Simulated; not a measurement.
# Molecular dynamics, step by step

CH3IN2 (SMILES N#N.CI), closed shell, PBE0-D4/def2-SVP. Settings (timestep in fs, temperature in K; T counts 15 degrees of freedom):

```yaml
hamiltonian: {xc: pbe0, dispersion: d4}
md: {n_steps: 60, timestep: 0.25, temperature: 100, ensemble: nve, seed: 353, initial_velocities: maxwell_boltzmann}
```

Start (the SMILES describes the start alone):

N1  (0.233, -0.227, -2.459)
N2  (0.960, -0.101, -3.261)
C3  (-0.459, 0.004, 1.150)
I4  (1.591, 0.573, 1.089)
H5  (-0.540, -0.866, 1.794)
H6  (-1.021, 0.842, 1.552)
H7  (-0.765, -0.225, 0.134)
(Å)

```tsv
step	time (fs)	potential energy less the start (meV)	kinetic energy (meV)	T (K)
0	0.00	0.0	64.6	100
4	1.00	1.9	62.7	97
8	2.00	5.6	59.0	91
12	3.00	8.6	56.1	87
16	4.00	9.0	55.7	86
20	5.00	8.1	56.5	87
24	6.00	10.0	54.6	84
28	7.00	17.0	47.6	74
32	8.00	26.1	38.5	60
36	9.00	29.8	34.9	54
40	10.00	23.6	41.1	64
44	11.00	12.3	52.3	81
48	12.00	6.1	58.5	91
52	13.00	9.2	55.4	86
56	14.00	16.1	48.5	75
60	15.00	16.9	47.8	74
```

Step 28, positions (Å) and forces (eV/Å):

```json
{"atom": "N1", "x": "0.239", "y": "-0.199", "z": "-2.429", "Fx": "1.112", "Fy": "0.123", "Fz": "-1.290"}
{"atom": "N2", "x": "0.962", "y": "-0.118", "z": "-3.265", "Fx": "-1.118", "Fy": "-0.123", "Fz": "1.305"}
{"atom": "C3", "x": "-0.461", "y": "-0.014", "z": "1.140", "Fx": "-0.292", "Fy": "0.556", "Fz": "0.356"}
{"atom": "I4", "x": "1.591", "y": "0.573", "z": "1.087", "Fx": "0.093", "Fy": "-0.141", "Fz": "-0.115"}
{"atom": "H5", "x": "-0.585", "y": "-0.861", "z": "1.817", "Fx": "0.118", "Fy": "-0.176", "Fz": "0.033"}
{"atom": "H6", "x": "-0.980", "y": "0.864", "z": "1.556", "Fx": "-0.074", "Fy": "-0.212", "Fz": "-0.129"}
{"atom": "H7", "x": "-0.832", "y": "-0.241", "z": "0.137", "Fx": "0.162", "Fy": "-0.026", "Fz": "-0.159"}
```

Step 40, positions (Å) and forces (eV/Å):

```
atom       x       y       z      Fx      Fy      Fz
  N1   0.245  -0.187  -2.420   0.905   0.074  -1.077
  N2   0.959  -0.126  -3.263  -0.912  -0.075   1.089
  C3  -0.465  -0.019   1.138   0.183   0.448   0.258
  I4   1.591   0.573   1.086   0.014  -0.173  -0.116
  H5  -0.589  -0.856   1.812   0.099  -0.436   0.247
  H6  -0.973   0.849   1.543  -0.356   0.273   0.112
  H7  -0.834  -0.245   0.146   0.065  -0.111  -0.514
```

Step 48, positions (Å) and forces (eV/Å):

| atom | x | y | z | Fx | Fy | Fz |
| --- | --- | --- | --- | --- | --- | --- |
| N1 | 0.252 | -0.179 | -2.418 | -0.233 | -0.021 | 0.268 |
| N2 | 0.954 | -0.132 | -3.258 | 0.226 | 0.019 | -0.257 |
| C3 | -0.468 | -0.021 | 1.138 | 0.000 | -0.021 | 0.099 |
| I4 | 1.591 | 0.573 | 1.086 | -0.025 | -0.165 | -0.101 |
| H5 | -0.587 | -0.873 | 1.819 | 0.123 | 0.008 | -0.093 |
| H6 | -0.983 | 0.848 | 1.537 | -0.304 | 0.188 | 0.095 |
| H7 | -0.832 | -0.253 | 0.129 | 0.213 | -0.009 | -0.010 |

Last step (60):

```csv
atom,x (Å),y (Å),z (Å)
N1,0.2613,-0.1669,-2.4119
N2,0.9482,-0.1401,-3.2521
C3,-0.4725,-0.0227,1.1381
I4,1.5915,0.5734,1.0845
H5,-0.5747,-0.8923,1.8207
H6,-1.0170,0.8548,1.5339
H7,-0.8121,-0.2643,0.1086
```

The run took about 98 s on 4 CPU threads of an AMD EPYC 7R43 (shared host).
